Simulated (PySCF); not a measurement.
W(SbMe3)(CO)5, C8H9O5SbW (singlet state).
SMILES: `[CH3][Sb]([CH3])([CH3])->[W](<-[C-]#[O+])(<-[C-]#[O+])(<-[C-]#[O+])(<-[C-]#[O+])<-[C-]#[O+]`

The closed-shell ground state was solved at several levels (PySCF, density fitting, gas phase). Geometry: PBE0-D3(BJ)/def2-SVP; no solvent, vibrations or thermal averaging. Atoms past krypton carry effective core potentials; spin–orbit coupling is left out.

```
                                          level  basis functions  total energy (Eh)  HOMO (eV)  LUMO (eV)  gap (eV)  dipole (D)
                            CAM-B3LYP/def2-SVPD              414          -993.0038      -7.50      -0.67      6.83        5.78
PBE0/pcSseg-1 (def2-TZVP on Sb, def2-TZVP on W)              356          -993.0721      -6.45      -1.56      4.89        5.83
```

(1) What might KT2/pcSseg-1 (def2-TZVP on Sb, def2-TZVP on W) (356 basis functions) give for the same quantities?

(2) Over all these levels, which gives the widest orbital gap and which the narrowest?

(3) How far do the dipole and the HOMO energy spread over the levels?

## Answers

(1) Total energy -1006.6070 Eh, HOMO -5.70 eV, LUMO -2.37 eV, gap 3.33 eV, dipole 5.80 D.

(2) CAM-B3LYP/def2-SVPD (range-separated hybrid) has the widest, 6.83 eV, and KT2/pcSseg-1 (def2-TZVP on Sb, def2-TZVP on W) (GGA) the narrowest, 3.33 eV. Functional and basis both differ between the two, so the spread mixes both effects.

(3) The dipole runs from 5.78 to 5.83 D (mean 5.80 D) and the HOMO from -7.50 to -5.70 eV.

Cost: 3 timed runs behind this (inputs of 24 atoms) took 95 s to 3.1 min of wall time each, on 2 threads of Intel Xeon 6975P-C. Of these: TDDFT CAM-B3LYP/def2-SVPD, 3.1 min. The hosts were shared with other jobs.
